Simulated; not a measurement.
A set of 12 reactions (substitution), with CCSD(T)/CBS values in kJ/mol:

| reaction | ΔE |
| --- | --- |
| `CC#CC` + `CB(C)N` → `CNB(C)C` + `C#CC` | 54.1 |
| `C[N]=[V]([NH2])([NH2])[NH2]` + `OC(F)[SeH]` → `COC(F)[SeH]` + `[NH]=[V]([NH2])([NH2])[NH2]` | 48.3 |
| `[CH3][Sb]([NH2])[OH]` + `[SiH3][SiH2][TeH]` → `C[Te][SiH2][SiH3]` + `[NH2][SbH][OH]` | 33.2 |
| `B[CH2][GeH2][NH2]` + `N#CO` → `BCOC#N` + `[NH2][GeH3]` | 96.2 |
| `BC(O)(F)Cl` + HBr → `OC(F)(Cl)Br` + BH₃ | 58.0 |
| `[CH3][MgH]` + `C[NH][In]([Cl])[Cl]` → `C[N](C)[In]([Cl])[Cl]` + `[MgH2]` | 57.0 |
| `C[Si](C)(O)[SiH3]` + `CNCO` → `CNCOC` + `C[SiH](O)[SiH3]` | 87.6 |
| `C[SiH](Cl)[SbH2]` + `C[NH][SnH2][OH]` → `C[N](C)[SnH2][OH]` + `Cl[SiH2][SbH2]` | 80.7 |
| `NCS` + `N[SiH2]N` → `NCN[SiH2]N` + H₂S | 6.2 |
| `C=CCCC=C` + `C=CCS` → `C=CCSC=C` + `C=CCC` | -5.7 |
| `C[S][Mg][F]` + `[SeH][InH2]` → `C[Se][InH2]` + `[F][Mg][SH]` | -20.4 |
| `CC(C)=C(C)C` + `N#CO` → `COC#N` + `CC=C(C)C` | 27.5 |

Computed with an electronic-structure code on PBE0-D4/def2-TZVP structures; ΔE is electronic, products minus reactants. CCSD(T)/CBS adds triple-zeta CCSD(T) − MP2 to the extrapolated MP2 energy (def2 sets, frozen cores). This one scheme is used for every species. DFT in def2-TZVPP. def2 core potentials past Kr. For Br, Ge, In, Mg, Sb, Se, Sn, Te, V outer-core shells are correlated without core-valence functions, which leaves a few kJ/mol of doubt a bond. Scalar relativity is left out up to krypton. One conformer a species, not always the lowest. Close contacts that the SMILES don't draw, and that count in the energies: O···B 1.81 Å in `BC(O)(F)Cl`.

Question: Give the mean, mean absolute and largest difference (level minus CCSD(T)/CBS, kJ/mol) for: r2SCAN-D4, ωB97X-V, B2PLYP, PBE, PBE0, MP2/def2-TZVPP, SCS-MP2/def2-TZVPP, CCSD/def2-TZVPP, CCSD(T)/def2-TZVPP, HF/def2-QZVPP, MP2/def2-QZVPP, SCS-MP2/def2-QZVPP, MP2/CBS(def2), CCSD/CBS(def2). (Best estimate.)

Answer: the program gave:
```tsv
level	mean	mean absolute	largest
r2SCAN-D4	-0.4	3.0	-9.2
ωB97X-V	-3.5	4.4	-13.8
B2PLYP	-1.7	3.8	-11.2
PBE	0.0	4.9	10.2
PBE0	0.5	3.5	8.1
MP2/def2-TZVPP	3.0	4.5	25.7
SCS-MP2/def2-TZVPP	-0.8	3.8	16.5
CCSD/def2-TZVPP	-1.8	3.0	-5.2
CCSD(T)/def2-TZVPP	-1.5	2.4	-5.1
HF/def2-QZVPP	-8.8	12.4	-33.9
MP2/def2-QZVPP	3.8	5.2	26.9
SCS-MP2/def2-QZVPP	0.1	3.3	17.6
MP2/CBS(def2)	4.5	6.1	28.0
CCSD/CBS(def2)	-0.3	1.5	3.1
```

The largest T1 diagnostic in the set is 0.032, for `[NH]=[V]([NH2])([NH2])[NH2]` (customary mark 0.02).

CCSD(T)/CBS is a level of theory with its own doubt, and the functionals carry their triple-zeta basis error, so these figures describe this set and don't rank the functionals.

Wall times of runs on species here (2 to 18 atoms): PBE0-D4/def2-TZVPP single point (47 runs), 0.25 to 14 s each on 2 to 4 threads, plus one NVIDIA H100 GPU for 7 of the runs; wB97X-V/def2-TZVPP single point (47 runs), 0.45 to 29 s each on 2 to 4 threads, plus one NVIDIA H100 GPU for 7 of the runs; PBE0-D4/def2-TZVP relaxation (47 runs), 0.6 s to 6.5 min each on 2 to 4 threads, plus one NVIDIA H100 GPU for 8 of the runs; PBE0-D4/def2-TZVP vibrational analysis (38 runs), 2.9 s to 7.5 min each on 2 to 4 threads, plus one NVIDIA H100 GPU for 4 of the runs. They ran on various AMD EPYC, Arm Neoverse and Intel Xeon processors (where recorded). Some hosts and some GPUs were shared with other jobs. The program was a development build.
